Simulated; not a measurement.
Relaxation of C$_{2}$H$_{5}$BClF (10 atoms, charge 0, multiplicity 1), to a largest force component of 0.015 eV/Å in at most 40 steps.

Theory: RKS PBE-D4/STO-3G.

```xyz
10
Properties=species:S:1:pos:R:3
C -0.901 -0.449 0.961
B 0.435 0.074 0.344
Cl 1.829 0.392 1.462
C 0.687 0.285 -1.227
F -0.264 1.237 -1.686
H -1.330 0.380 1.653
H -1.665 -0.551 0.141
H -0.766 -1.344 1.484
H 0.404 -0.666 -1.701
H 1.654 0.591 -1.429
```

Problem. Where does it end, and by what steps?

Solution. The run converged. Limits of this set-up: minimal basis. After 18 steps the energy has fallen by 1.140 eV; F5 moved furthest, 0.85 Å. Joined: B2–F5.

```
step  energy less start (eV)  largest force component (eV/Å)  accepted
   0                  0.0000                           4.199       yes
   1                 -0.4132                           0.756       yes
   2                 -0.4294                           0.499       yes
   3                 -0.4475                           0.190       yes
   4                 -0.4500                           0.106       yes
   5                 -0.4529                           0.116       yes
   6                 -0.4599                           0.206       yes
   7                 -0.4810                           0.391       yes
   8                 -0.5101                           0.308       yes
   9                 -0.6261                           0.746       yes
  10                 -0.8471                           1.176       yes
  11                 -1.0482                           0.867       yes
  12                 -1.0829                           0.949       yes
  13                 -1.0303                           0.870        no
  14                 -1.1371                           0.181       yes
  15                 -1.1386                           0.090       yes
  16                 -1.1393                           0.021       yes
  17                 -1.1394                           0.016       yes
  18                 -1.1395                           0.011       yes
```

```xyz
10
Properties=species:S:1:pos:R:3
C -0.946 -0.412 0.890
B 0.377 0.212 0.273
Cl 1.636 0.886 1.412
C 0.791 0.015 -1.242
F 0.061 1.299 -0.904
H -1.409 0.251 1.643
H -1.705 -0.644 0.121
H -0.701 -1.361 1.406
H 0.177 -0.568 -1.965
H 1.802 0.271 -1.632
```

Whether the end is a true minimum wasn't checked by a vibrational analysis.

Run time: 16 s on 1 thread of AMD EPYC 9R45 96-Core Processor (Zen 5), on a shared host, peak memory 0.16 GiB.
